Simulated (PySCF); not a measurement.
C5H12O2Si.
Bonds: C1–C2, C2–Si3, Si3–O4, O4–C5, C5–C6, C6–C7, C7–O8, Si3–O8. Hydrogens: H9, H10, H11 on C1; H12, H13 on C2; H14 on Si3; H15, H16 on C5; H17, H18 on C6; H19, H20 on C7.

The same species was optimised twice, with GFN2-xTB and with PBE0-D3(BJ)/def2-SVP (PySCF), and the same property calculations (PySCF, gas phase) were run on both structures.

| coordinate | GFN2-xTB | PBE0-D3(BJ)/def2-SVP | change |
| --- | --- | --- | --- |
| Si3–O4 (Å) | 1.635 | 1.670 | +0.035 |
| Si3–O8 (Å) | 1.635 | 1.669 | +0.034 |
| C2–Si3 (Å) | 1.887 | 1.856 | -0.031 |
| O4–C5 (Å) | 1.402 | 1.410 | +0.008 |
| C7–O8 (Å) | 1.402 | 1.410 | +0.008 |
| C5–C6 (Å) | 1.525 | 1.523 | -0.002 |
| C6–C7 (Å) | 1.525 | 1.523 | -0.002 |
| C1–C2 (Å) | 1.525 | 1.526 | +0.001 |
| O4–Si3–O8 (°) | 108.0 | 105.3 | -2.7 |
| C5–C6–C7 (°) | 110.6 | 112.4 | +1.8 |
| C1–C2–Si3 (°) | 114.3 | 113.0 | -1.3 |
| C2–Si3–O4 (°) | 109.1 | 109.7 | +0.6 |
| Si3–O8–C7 (°) | 119.8 | 120.3 | +0.5 |
| C6–C7–O8 (°) | 111.9 | 112.1 | +0.2 |
| O4–C5–C6 (°) | 111.9 | 112.1 | +0.2 |
| Si3–O4–C5 (°) | 119.8 | 120.0 | +0.2 |
| C1–C2–Si3–O4 (°) | 59 | 58 | -1 |

Rotational constants: A = 2773, B = 1298, C = 1187 MHz (GFN2-xTB) against A = 2789, B = 1284, C = 1164 MHz (PBE0-D3(BJ)/def2-SVP). Atoms that the bonding makes alike are paired by their places after alignment.

On the GFN2-xTB structure: HOMO (eV) -7.63 [PBE0/pcSseg-1]; LUMO (eV) 1.26 [PBE0/pcSseg-1]; dipole (D) 1.61 [PBE0/pcSseg-1]; GIAO shielding of C1 (ppm) 180.0 [PBE0/pcSseg-1]; GIAO shielding of C2 (ppm) 176.5 [PBE0/pcSseg-1]; GIAO shielding of Si3 (ppm) 366.8 [PBE0/pcSseg-1]; GIAO shielding of O4/O8 (mean) (ppm) 289.7 [PBE0/pcSseg-1]; GIAO shielding of C5/C7 (mean) (ppm) 119.6 [PBE0/pcSseg-1]; GIAO shielding of C6 (ppm) 150.3 [PBE0/pcSseg-1].

Q: What do these properties become on the PBE0-D3(BJ)/def2-SVP structure?

A: 
```csv
property,level,on GFN2-xTB,on PBE0-D3(BJ)/def2-SVP,change
HOMO (eV),PBE0/pcSseg-1,-7.63,-7.71,-0.08
LUMO (eV),PBE0/pcSseg-1,1.26,1.27,+0.01
dipole (D),PBE0/pcSseg-1,1.61,1.28,-0.33
"energy, GFN2-xTB geometry as zero (kcal/mol)",PBE0/pcSseg-1,0.0,-1.8,-1.8
GIAO shielding of C1 (ppm),PBE0/pcSseg-1,180.0,178.1,-1.9
GIAO shielding of C2 (ppm),PBE0/pcSseg-1,176.5,175.4,-1.1
GIAO shielding of Si3 (ppm),PBE0/pcSseg-1,366.8,361.6,-5.2
GIAO shielding of O4/O8 (mean) (ppm),PBE0/pcSseg-1,289.7,283.9,-5.8
GIAO shielding of C5/C7 (mean) (ppm),PBE0/pcSseg-1,119.6,118.2,-1.4
GIAO shielding of C6 (ppm),PBE0/pcSseg-1,150.3,149.7,-0.6
```

The heavy atoms differ by 0.046 Å rms after alignment (one structure mirrored). Among bonds between heavy atoms Si3–O4 and Si3–O8 change most and about equally (+0.034 to +0.035 Å). Changes are differences of the printed values. Neither structure is proved a minimum here.

Wall times with 20 atoms in the input: PBE0/pcSseg-1 NMR shielding (2 runs), 45 to 62 s each; PBE0-D3(BJ)/def2-SVP geometry optimisation, 2.8 min. They ran on one thread of AMD EPYC 7R43 or Arm Neoverse N1. This isn't a like-for-like benchmark. The hosts were shared with other jobs.
